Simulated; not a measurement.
Program: an electronic-structure code. Geometries: PBE0-D4/def2-TZVP. ΔE: electronic, gas phase. CBS: MP2 limit from def2 TZ/QZ plus the TZ coupled-cluster correction, frozen cores. DFT in def2-TZVPP. B3LYP here is the variant with VWN-RPA as its local correlation; programs differ in this. For Ge outer-core shells are correlated without core-valence functions, which leaves a few kJ/mol of doubt a bond. Scalar relativity is left out up to krypton. Each species was taken in one conformer, which may not be the lowest. Close contacts that the SMILES don't draw, and that count in the energies: S···B 2.10 Å in `B[Si](C)(F)S`.

Consider the redistribution: `B[Si](C)(F)S` + `O[CH]([SiH3])[GeH3]` → `B[CH](O)[GeH3]` + `C[Si](F)([SiH3])S`.

CCSD(T)/CBS gives -47.8 kJ/mol.

(1) Another level gave -47.1 kJ/mol. Which?
A. PBE-D4/def2-TZVPP
B. HF/def2-TZVPP
C. MP2/def2-TZVPP
D. B3LYP-D4/def2-TZVPP

Largest T1 diagnostic among the species: 0.013.

## Answers

(1) A. PBE-D4 -47.1, B3LYP-D4 -54.8, MP2/def2-TZVPP -42.6, HF/def2-TZVPP -72.0 kJ/mol.

In def2-TZVPP, CCSD(T) changes the Hartree–Fock value by +24.1 kJ/mol (the triples alone add +2.9 kJ/mol) and MP2 changes it by +29.4 kJ/mol.

CCSD(T)/CBS has its own doubt, a few kJ/mol and more with outer-core shells, so smaller differences from it don't rank the levels.

Wall times of runs on species here (11 to 12 atoms): PBE-D4/def2-TZVPP single point (4 runs), 1.2 to 4.7 s each; CCSD(T)/def2-TZVPP single point (4 runs), 37 s to 6.5 min each. They ran on 4 threads of various Arm Neoverse and Intel Xeon processors. The hosts were shared, so the times are rough. The program was a development build.
